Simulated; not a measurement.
The numbers below are computed, except where a source is named.
Species: neutral fermium. Configuration: [Rn] 5f12 7s2. Code: a radial shooting solver on a logarithmic mesh with Libxc functionals. Model: Dirac Kohn-Sham, exchange-only LDA, spin-unpolarised, spherical densities, point nucleus; open shells are shared between the two j in proportion to 2j + 1.

Radial electron density D(r) = 4 pi r^2 rho(r):

```
   r/bohr * D(r) (the largest magnitude, 192, reaches the edge; | marks zero)
 0.001416 |               *
 0.001997 |                      *
 0.002839 |                              *
 0.004005 |                                      *
 0.005649 |                                            *
 0.008033 |                                              *
  0.01133 |                                          *
  0.01598 |                                       *
  0.02273 |                                            *
  0.03206 |                                                      *
  0.04522 |                                                     *
   0.0643 |                                             *
   0.0907 |                                                     *
   0.1279 |                                                  *
   0.1819 |                                   *
   0.2566 |                                         *
    0.362 |                         *
   0.5147 |              *
    0.726 |            *
    1.024 |      *
    1.456 |   *
    2.054 |*
    2.897 *
     4.12 *
    5.811 *
    8.197 *
    11.66 *
```

D(r) has 4 maxima, at r = 0.00742, 0.0370, 0.105, 0.255 bohr, and minima at 0.0160, 0.0653, 0.183 bohr, inside which lie 2.12, 10.78, 30.26 electrons.

The calculation behind this took 0.27 s of wall time on one thread (processor not recorded).
